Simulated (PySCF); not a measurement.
C4H7F3O.
Z-matrix (Å and degrees, PBE0-D3(BJ)/def2-SVP geometry), rows numbered from 1:
```
C 
O   1  1.3939
C   2  1.3937  1  113.24
C   3  1.5149  2  107.94  1  -179.12
C   4  1.5032  3  113.24  2  -179.57
F   5  1.3399  4  111.71  3    60.56
F   5  1.3398  4  111.71  3   -59.28
F   5  1.3353  4  111.42  3  -179.36
H   1  1.0987  2  107.90  3   179.86
H   1  1.1082  2  111.94  3    60.49
H   1  1.1081  2  111.98  3   -60.74
H   3  1.1093  2  111.15  1    60.27
H   3  1.1092  2  111.16  1   -58.55
H   4  1.0997  3  109.94  2    59.49
H   4  1.0997  3  109.91  2   -58.72
```

Linear response at B3LYP/def2-SVPD (PySCF, frozen core in the response, non-relativistic).

Static isotropic polarisability: 58.76 au (8.71 Å³), principal values 52.7, 54.4, 69.1 au.

Question: What is the polarisability at 1064 nm and at the sodium D line?

Answer: 59.09 au at 1064 nm (+0.6 %), 59.87 au at 589.3 nm (+1.9 %). The rise at 589.3 nm is 3.33 times that at 1064 nm; a pure ω² law gives 3.26. The lowest singlet lies at 178 nm, shorter than both wavelengths.

Question: What is the isotropic C6 coefficient between two such molecules, C6 = (3/π)∫α(iω)² dω?

Answer: 1740 au (Eh·bohr⁶) by a ten-point quadrature over imaginary frequencies, which is 1040 eV·Å⁶ or 100 J·nm⁶/mol.

Question: Which effective excitation energy ω̄ makes London's formula C6 = (3/4)α²ω̄ exact here?

Answer: ω̄ = 4·C6/(3α²) = 0.672 Eh = 18.3 eV. A one-pole form α(ω) = α/(1 − ω²/ω̄²) fitted to the 1064 nm value gives 15.5 eV. London's choice of the ionisation energy (10.24 eV, ΔSCF at the same level) gives C6 = 975 au, 44 % too low.

Question: What molar refraction at the D line follows from R = (4π/3)·N_A·α′, with α′ the polarisability volume?

Answer: α′ = 8.87 Å³ gives R = 22.38 cm³/mol, for isolated, non-vibrating species.

Question: How anisotropic is the static polarisability, by Δα² = ½[(α1 − α2)² + (α2 − α3)² + (α3 − α1)²]?

Answer: Δα = 15.6 au, or 0.26 of the isotropic value.

Question: The lowest 6 singlets have (eV, f): 6.96, 0.026; 7.61, 0.004; 8.05, 0.001; 8.06, 0.029; 8.12, 0.044; 8.73, 0.020. What share of the static polarisability do they carry in the sum over states α = Σ f/ω²?

Answer: 1.47 au, 2.5 % of α; the largest term, 0.49 au, is that of the state at 8.12 eV. Their oscillator strengths add up to 0.12. Higher states carry the rest.

Question: What three-body coefficient follows from the one-pole estimate C9 = (3/4)·α·C6?

Answer: 76700 au. This is an estimate from the two numbers above, not a computed integral.

One conformer stands for the species.

Of two timed runs behind this (TDDFT B3LYP/def2-SVPD; inputs of 15 atoms), the shorter took 1.8 min of wall time and the longer 2.2 min, on one thread of Intel Xeon at 2.5 GHz (where recorded). Some hosts were shared with other jobs.
